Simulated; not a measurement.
Reactions of C3H9BO (`BCC(C)O`).

Calculated with an electronic-structure code (gas phase, PBE0-D4/def2-TZVP geometries, no zero-point term in ΔE). CCSD(T)/CBS adds triple-zeta CCSD(T) − MP2 to the extrapolated MP2 energy (def2 sets, frozen cores). This one scheme is used for every species, atoms too. Functionals use def2-TZVPP. No spin–orbit coupling; open shells (•) take unrestricted orbitals. Spin–orbit coupling would lower the free atoms: a little for B, C, O. For Se outer-core shells are correlated without core-valence functions, so the limit isn't a true one: a few kJ/mol of doubt a bond, and 10 to 20 or more in all where bonds break to atoms. Scalar relativity is left out up to krypton. Each species was taken in one conformer, which may not be the lowest.

```json
{"reaction": "`BCC(C)O` + H₂O → `CC(O)CO` + BH₃", "CCSD(T)/CBS(def2) (kJ/mol)": "?"}
{"reaction": "`BCC(C)O` + CH₄ → `CCC(C)O` + BH₃", "CCSD(T)/CBS(def2) (kJ/mol)": "?"}
{"reaction": "`BCC(C)O` + `COCN` → `CNCOC` + `BCCO`", "CCSD(T)/CBS(def2) (kJ/mol)": "47"}
{"reaction": "`BCC(C)O` + `[OH][AlH2]` → `CC(O)[O][AlH2]` + `BC`", "CCSD(T)/CBS(def2) (kJ/mol)": "12"}
{"reaction": "`BCC(C)O` → B• + 3 C• + 9 H• + O•", "CCSD(T)/CBS(def2) (kJ/mol)": "5343"}
{"reaction": "`BCC(C)O` + `BN` → `BNC(C)O` + `BC`", "CCSD(T)/CBS(def2) (kJ/mol)": "-1"}
{"reaction": "`BCC(C)O` → `[CH2]` (triplet) + `BCCO`", "CCSD(T)/CBS(def2) (kJ/mol)": "454"}
{"reaction": "`BCC(C)O` + `CCCCCC` → `CCCCC(C)C` + `BCCO`", "CCSD(T)/CBS(def2) (kJ/mol)": "8"}
{"reaction": "`BCC(C)O` + SiH₄ → `BCC(O)[SiH3]` + CH₄", "CCSD(T)/CBS(def2) (kJ/mol)": "-9"}
{"reaction": "`BCC(C)O` + `N=C[SeH]` → `BC/N=C/[SeH]` + `CCO`", "CCSD(T)/CBS(def2) (kJ/mol)": "?"}
```

Q: Fill in the missing values. (An estimate is asked.)

A: The calculation gave: `BCC(C)O` + H₂O → `CC(O)CO` + BH₃: +88.6 kJ/mol; `BCC(C)O` + CH₄ → `CCC(C)O` + BH₃: +55.3 kJ/mol; `BCC(C)O` + `N=C[SeH]` → `BC/N=C/[SeH]` + `CCO`: +33.5 kJ/mol.

Largest T1 diagnostic: 0.014, for B•.

Wall times of runs on species here (3 to 23 atoms): PBE0-D4/def2-TZVPP single point (22 runs), 0.2 to 7.5 s each on 2 to 4 threads, plus one NVIDIA H100 GPU for 2 of the runs; PBE0-D4/def2-TZVP vibrational analysis (15 runs), 0.8 s to 3.6 min each on 2 to 4 threads. They ran on various AMD EPYC, Arm Neoverse and Intel Xeon processors (where recorded). Some hosts and some GPUs were shared, and the program was a development build.
